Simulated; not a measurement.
Values are calculated unless marked as measured or tabulated.
U4+, configuration [Rn] 5f2 (the NIST ground configuration).

Level of theory: scalar-relativistic Kohn-Sham, r2SCAN, spin-polarised, spherical densities, finite nucleus; open shells are filled with parallel spins first (spin-orbit coupling, left out, can overturn this in heavy ions); meta-GGA in the generalised Kohn-Sham scheme; Fermi nuclear charge, rms radius 5.8571 fm (a radial shooting solver on a logarithmic mesh with Libxc functionals).

Energy parts (eV):
total: -760890.39
kinetic: 893665.95
electron-nucleus: -1921568.16
Hartree: 279825.76
exchange-correlation: -12813.95

Orbitals (lengths in bohr, moments of r in powers of bohr; <r^-3> diverges for s and p1/2; r(90%) holds 90 % of the orbital's charge):
\begin{tabular}{lrrrrrr}
orbital & occ. & eigenvalue (eV) & <r> & <r^2> & <r^-3> & r(90%) \\ \hline
1s down & 1 & -116089.4 & 0.01366 & 0.0002620 & - & 0.0253 \\
1s up & 1 & -116089.4 & 0.01366 & 0.0002620 & - & 0.0253 \\
2s down & 1 & -21775.18 & 0.05732 & 0.003912 & - & 0.0896 \\
2s up & 1 & -21775.17 & 0.05732 & 0.003912 & - & 0.0896 \\
2p down & 3 & -18106.71 & 0.05340 & 0.003497 & 47520 & 0.0874 \\
2p up & 3 & -18106.71 & 0.05340 & 0.003497 & 47520 & 0.0874 \\
3s up & 1 & -5542.310 & 0.1478 & 0.02502 & - & 0.217 \\
3s down & 1 & -5542.027 & 0.1478 & 0.02502 & - & 0.217 \\
3p up & 3 & -4520.064 & 0.1520 & 0.02684 & 11550 & 0.228 \\
3p down & 3 & -4519.771 & 0.1520 & 0.02684 & 11550 & 0.228 \\
3d up & 5 & -3628.222 & 0.1384 & 0.02238 & 1280 & 0.214 \\
3d down & 5 & -3628.003 & 0.1384 & 0.02238 & 1280 & 0.214 \\
4s up & 1 & -1449.993 & 0.3201 & 0.1156 & - & 0.457 \\
4s down & 1 & -1449.854 & 0.3202 & 0.1156 & - & 0.458 \\
4p up & 3 & -1114.765 & 0.3445 & 0.1347 & 3035 & 0.497 \\
4p down & 3 & -1114.670 & 0.3445 & 0.1347 & 3034 & 0.497 \\
4d up & 5 & -774.7606 & 0.3578 & 0.1473 & 306.9 & 0.529 \\
4d down & 5 & -774.6458 & 0.3578 & 0.1473 & 306.8 & 0.529 \\
4f up & 7 & -415.0492 & 0.3547 & 0.1473 & 68.36 & 0.549 \\
4f down & 7 & -414.8091 & 0.3546 & 0.1473 & 68.35 & 0.549 \\
5s up & 1 & -353.4799 & 0.6691 & 0.5000 & - & 0.944 \\
5s down & 1 & -352.6349 & 0.6681 & 0.4986 & - & 0.942 \\
5p up & 3 & -250.1948 & 0.7517 & 0.6336 & 708.4 & 1.07 \\
5p down & 3 & -248.9830 & 0.7503 & 0.6313 & 712.8 & 1.07 \\
5d up & 5 & -139.7312 & 0.8808 & 0.8805 & 58.94 & 1.28 \\
5d down & 5 & -138.1469 & 0.8791 & 0.8776 & 59.40 & 1.28 \\
6s up & 1 & -85.8071 & 1.447 & 2.331 & - & 2.04 \\
6s down & 1 & -84.3522 & 1.456 & 2.362 & - & 2.06 \\
6p up & 3 & -59.2428 & 1.721 & 3.300 & 130.4 & 2.44 \\
6p down & 3 & -58.1703 & 1.733 & 3.349 & 127.0 & 2.46 \\
5f up & 2 & -40.0224 & 1.318 & 2.061 & 6.405 & 2.06 \\
5f down & 0 & -38.2893 & 1.326 & 2.093 & 6.378 & 2.08 \\
\end{tabular}

The highest occupied level is 5f up at -40.022 eV. The electron density at the nucleus is 6.763e+06 e/bohr^3 (large components only). Spin moment in Bohr magnetons: 2. Summed over all electrons, <r^2> = 47.39 bohr^2, which gives a Langevin (diamagnetic) susceptibility term of -37.5 x 10^-6 cm^3/mol. The density falls to 0.001 e/bohr^3 at r = 3.42 bohr.

The run behind this took 0.38 s on one thread (processor not recorded).
